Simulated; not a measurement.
Input:

Input:
```yaml
crystal:
  periodic: [false, false, false]
  atoms:
    - {symbol: B, position_ang: [-0.00000000, -0.00000000, -0.78400376]}
    - {symbol: B, position_ang: [0.00000000, 0.00000000, 0.78400376]}
basis:
  gaussian:
    orbitals: def2-TZVPD
hamiltonian:
  xc: {name: PBE0}
magnetization: {spin_polarized: true, initial_magnetization: 2}
output: {forces: true}
```

Task: Predict the final energy.

Result: -49.35523 Eh (PBE0/def2-TZVPD). The basis has 74 functions.

The determinant is spin-contaminated: <S^2> is 2.70 against 2.00 for a pure state. This lowest unrestricted solution found for triplet B2 also breaks the molecule's inversion symmetry, giving a spurious dipole of 0.14 D. A nearly spin-pure solution (<S^2> 2.01) lies higher, at -49.3408 Eh, and is a saddle point with respect to orbital rotations.
